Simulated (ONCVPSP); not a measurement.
## Pseudopotentials across the periodic table

Generated with ld1.x 7.5 (TM, RRKJ, ultrasoft, PAW), atompaw 4.2 or ONCVPSP 4.0.1. The cutoff is in Ry: for ld1.x and atompaw files where the sum of valence levels is converged to 10 mRy in a Bessel basis, for ONCV files where the hardest occupied wave has 1 mHa per electron of residual kinetic energy. The error is the largest all-electron minus pseudo excitation energy over each file’s own test configurations (ionisations up to +4, promotions, holes and added fractions of an electron), all of which were solved. The labels leave out finer settings (local radius, basis sizes, second energies), which also bear on the numbers. Spin-polarised tests are not counted. The rows are a selection from randomly drawn settings: files with unsolved tests, undetermined cutoffs or missed reference levels are left out.

A true bound ghost makes a file unfit for plane-wave use even where its test errors are small: the radial tests pick states by their node count and pass the ghost by.

| element | potential | cutoff (Ry) | largest error (meV) | bound ghosts |
| --- | --- | --- | --- | --- |
| Ti | ONCV, LDA (Perdew-Zunger), scalar-relativistic, rc 1.15/1.65/2.40 (spd), local smoothed, core correction yes, reference 3s2 3p6 3d2, qcut 4.8/7.9/6.7, projectors 2/2/1 | 176 | +278 | none |
| Fe | ONCV, PBE, fully relativistic, rc 1.15/0.90/1.50 (spd), local smoothed, core correction no, reference 3s2 3p6 3d6 4s2, qcut 11.7/8.9/9.3, projectors 2/2/2 | 92 | +62 | none |
| Ni | ONCV, Wu-Cohen, scalar-relativistic, rc 1.50/0.95/1.05 (spd), local smoothed, core correction yes, reference 3s2 3p6 3d8 4s1.5, qcut 6.7/12.9/15.7, projectors 2/2/3 | 182 | -2.9 | none |
| I | ONCV, PBE, fully relativistic, rc 1.50/1.95/1.15 (spd), local smoothed, core correction yes, reference 4d10 5s2 5p3, qcut 4.1/3.8/15.4, projectors 2/3/1 | 126 | +2.6 | s |
| Tb | ONCV, PBEsol, scalar-relativistic, rc 2.00/1.80/2.80 (spd), local smoothed, core correction yes, reference 5s2 5p6 5d1, qcut 7.5/7.4/5.2, projectors 1/3/2 | 36 | +373 | none |
| Pb | ONCV, PBEsol, scalar-relativistic, rc 1.25/1.80/1.85/1.65 (spdf), local smoothed, core correction yes, reference 5s2 5p6 5d10 6s2 6p1, qcut 9.8/7.1/7.7/6.3, projectors 2/3/2/1 | 77 | -221 | none |
| Am | ONCV, PBE, scalar-relativistic, rc 2.30/3.35/2.50/1.20 (spdf), local smoothed, core correction yes, reference 5f7 6s2 6p6 7s1 7p1, qcut 6.4/4.7/4.4/10, projectors 2/2/2/2 | 173 | -9.2 | s, p |
| No | ONCV, PBEsol, fully relativistic, rc 1.55/2.35/2.55 (spd), local smoothed, core correction yes, reference 6s2 6p6 7s1, qcut 6.3/6.9/3.2, projectors 2/2/3 | 38 | -163 | d3/2 |

Question: Fill in the row for H: ONCV, PBEsol, scalar-relativistic, rc 1.05/0.95 (sp), local smoothed, core correction no, reference 1s0.75, qcut 5.9/9.1, projectors 2/2.

Answer: cutoff 33 Ry, largest error +0.4 meV, bound ghosts: none.

Timing: 9 timed runs behind this needed 1.4 to 9.4 s of wall time each (median 5.4 s), on one thread (processor not recorded).
